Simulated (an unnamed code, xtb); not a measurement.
One start, two levels: C2H9FSi2 (intended: SMILES C[Si](C)(F)[SiH3]), every atom displaced at random, sigma 0.10 A.

```xyz
14

C      1.4741     0.1741    -1.1543
Si     0.0732     0.4035     0.2128
C     -1.5586     0.5767    -0.4650
F      0.4780     1.9903     0.8489
Si     0.2783    -1.3076     1.5514
H      1.2450    -0.4504    -1.7807
H      2.3167     0.1778    -1.0779
H      0.9246     1.2185    -1.8193
H     -2.3324     0.8282     0.3756
H     -2.1724    -0.2864    -0.9850
H     -1.5842     1.5288    -1.3041
H      0.0421    -2.5408     0.8808
H      1.6509    -1.2193     2.1188
H     -0.8353    -1.0936     2.5980
```
Charge 0, spin multiplicity 1.

With GFN2-xTB (xtb 6.7.1) the first stationary point (very flat minimum (lowest mode 8i cm⁻¹; its symmetry is not resolved)) lies 108.6 kcal/mol below the start; the intended bonds are there; point group C1.

What does PBE0/def2-TZVP, restricted (unnamed code) give from the same start?

The same connectivity: the first stationary point (minimum) lies 113.7 kcal/mol below the start; the intended bonds are there; point group Cs.
Distances (Å): C1–Si2 1.864, C1–H6 1.094, C1–H7 1.092, C1–H8 1.094, Si2–C3 1.864, Si2–F4 1.615, Si2–Si5 2.353, C3–H9 1.092, C3–H10 1.094, C3–H11 1.094, Si5–H12 1.491, Si5–H13 1.489, Si5–H14 1.489; angles (°): Si2–C1–H6 110.7, Si2–C1–H7 111.3, Si2–C1–H8 110.5, H6–C1–H7 108.0, H6–C1–H8 108.1, H7–C1–H8 108.2, C1–Si2–C3 111.5, C1–Si2–F4 107.5, C1–Si2–Si5 111.5, C3–Si2–F4 107.4, C3–Si2–Si5 111.5, F4–Si2–Si5 107.2, Si2–C3–H9 111.2, Si2–C3–H10 110.7 (the first ones only).  Bonds are judged by distance (1.2 times the sum of covalent radii, 1.32 for bridging hydrogen, 1.5 where pieces are held stiffly; atoms across a flat four-ring of two O, N, S or halogen bridges, and doubly bridged s-block atoms, are not joined).
